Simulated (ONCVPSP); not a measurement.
# calcium ONCV: all-electron and pseudo phase curves

```
Element                 : Ca
Generator               : ONCVPSP 4.0.1
Type                    : optimised norm-conserving Vanderbilt (ONCV)
Functional              : PBEsol
Relativity              : fully relativistic
Frozen core             : [Ne]
Valence charge          : 10
Reference configuration : 3s2 3p6 4s2
Partial waves           : 3s+4s: rc 1.80 bohr, ncon 4, nbas 8, qcut 6.9 1/bohr, 2 projectors; 3p: rc 1.10 bohr, ncon 4, nbas 8, qcut 7.2 1/bohr, 2 projectors, debl 3.1 Ha; d scattering state at 0.44 Ha: rc 1.75 bohr, ncon 4, nbas 8, qcut 4.9 1/bohr, 2 projectors, debl 0.4 Ha
Local potential         : polynomial inside 1.00 bohr (lpopt 1, dvloc0 -1 Ha)
Core correction         : Teter function, fcfact 5.5, rcfact 1.15
```

Open shells are filled in proportion to 2j + 1.

In the d channel the program set the typed energies aside and used -0.072, 0.328 Ha (j = l + 1/2; the other j can differ).

The phase is arctan(r·R′/R) of the radial function R(r), unwrapped; energies in Ha, scanned from -3 to 5 Ha. A pole is an energy at which the radial function vanishes at the test radius. The pseudo phase is shifted by a multiple of π to meet the all-electron one at the reference energy, and phase errors are pseudo minus all-electron; the curves can meet again beyond the range given. Levels narrower than the energy grid can be missing from the lists of poles.

```tsv
channel	radius (bohr)	reference energy (Ha)	poles, all-electron	poles, pseudo	unbroken range about the reference energy with phases within 0.05 rad	phase error 1 Ha above the reference energy (rad)
s	1.83	-0.14	-1.30	-1.30	the whole range	-0.001
p3/2	1.12	-1.02	3.72	3.71	the whole range	-0.000
p1/2	1.12	-1.04	3.65	3.65	the whole range	-0.000
d5/2	1.77	-0.07	0.82	0.81, 4.74	below 2.0	-0.001
d3/2	1.77	-0.07	0.81	0.81, 4.74	below 2.0	-0.001
```

Phases in the d5/2 channel:

```
E (Ha)  all-electron  pseudo
 -2.98         1.259   1.258
 -2.76         1.242   1.240
 -2.54         1.221   1.220
 -2.32         1.196   1.195
 -2.10         1.166   1.165
 -1.88         1.128   1.127
 -1.66         1.080   1.078
 -1.44         1.014   1.012
 -1.22         0.919   0.918
 -1.00         0.776   0.775
 -0.78         0.539   0.538
 -0.56         0.138   0.138
 -0.34        -0.410  -0.410
 -0.12        -0.877  -0.877
  0.10        -1.167  -1.167
  0.32        -1.343  -1.343
  0.54        -1.462  -1.462
  0.76        -1.551  -1.551
  0.98        -1.625  -1.626
  1.20        -1.693  -1.695
  1.42        -1.762  -1.767
  1.64        -1.840  -1.851
  1.86        -1.937  -1.961
  2.08        -2.069  -2.127
  2.30        -2.271  -2.417
  2.52        -2.600  -2.945
  2.74        -3.098  -3.604
  2.96        -3.610  -4.036
  3.18        -3.959  -4.267
  3.40        -4.168  -4.402
  3.62        -4.299  -4.490
  3.84        -4.388  -4.553
  4.06        -4.451  -4.602
  4.28        -4.499  -4.643
  4.50        -4.538  -4.677
  4.72        -4.569  -4.709
  4.94        -4.595  -4.739
```

Timing: the ONCVPSP run behind this needed 4.7 s (wall time) on one thread (processor not recorded).
